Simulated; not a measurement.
Results at the PBE0-D4/def2-TZVP geometry: LUMO energy (PBE0/def2-TZVPP) -0.52 eV; LUMO energy (PBE/def2-TZVPP) -1.39 eV; size of the dipole moment (B3LYP/def2-TZVPP) 2.78 D.

Each molecule was computed in one conformer, which needn't be the lowest.

**Question.** Which molecule gave them?
A. `CC(C)[NH][Al]([F])[F]`
B. `[CH3][Al]([Cl])[I]`
C. `C[O][Al]([Cl])[Cl]`
D. `[CH3][AlH][c]1ccccc1`

**Answer.** A. The others give `[CH3][AlH][c]1ccccc1`: -1.34, -2.12, 0.78; `[CH3][Al]([Cl])[I]`: -1.20, -1.94, 1.83; `C[O][Al]([Cl])[Cl]`: -0.85, -1.72, 1.75.

B3LYP here is the variant with VWN-RPA as its local correlation; programs differ in this.

Wall-clock times of runs on species here: PBE0-D4/def2-TZVP vibrational analysis (2 runs), 1.8 to 2.1 min each. They ran on 2 to 4 threads of Arm Neoverse V1 (where recorded). Some shared hosts; development build.
